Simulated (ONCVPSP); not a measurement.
# Cf: ONCV pseudisation with LDA (Perdew-Wang 92), scalar-relativistic reference atom.

ONCVPSP 4.0.1 input, shortened (lines: element, Z, core and valence counts, functional; n l f; lmax; l rc ep ncon nbas qcut; lloc lpopt rc5 dvloc0; l nproj debl; icmod fcfact rcfact), LDA (Perdew-Wang 92), scalar-relativistic:

```
  Cf 98.00   13    5  -001012      upf
    1    0    2.00
    2    0    2.00
    2    1    6.00
    3    0    2.00
    3    1    6.00
    3    2   10.00
    4    0    2.00
    4    1    6.00
    4    2   10.00
    4    3   14.00
    5    0    2.00
    5    1    6.00
    5    2   10.00
    5    3   10.00
    6    0    2.00
    6    1    6.00
    7    0    1.50
    7    1    0.50
    3
    0    1.90    0.00    5    9    7.30
    1    3.15    0.00    3    7    5.30
    2    3.20    0.44    3    7    3.60
    3    1.10    0.00    4    7    9.30
    4    5    1.00    3.00
    0    3    3.00
    1    2    0.40
    2    2    1.80
    3    2    0.90
    2    0.30    0.90
```

All-electron outer shells of the reference configuration (LDA (PZ), scalar-relativistic, ld1.x):

```csv
shell,level (eV),outermost node (bohr),outermost maximum (bohr)
5d,-127.40,0.39,0.71
6s,-57.53,0.69,1.18
6p,-25.30,0.79,1.44
5f,-5.16,0.38,0.87
7s,-4.78,1.56,3.21
7p,-1.39,2.04,4.97
```

(1) Does the generator finish with these settings?

Results:

(1) No. ONCVPSP 4.0.1 stopped with "ERROR pspot: first pseudo wave function has node, program will stop": the optimised pseudo-wave of the first projector has a node, so the radial equation cannot be inverted for a potential. It happened in the s channel.

Run time: the ONCVPSP run behind this lasted 0.37 s of wall time on one thread (processor not recorded).
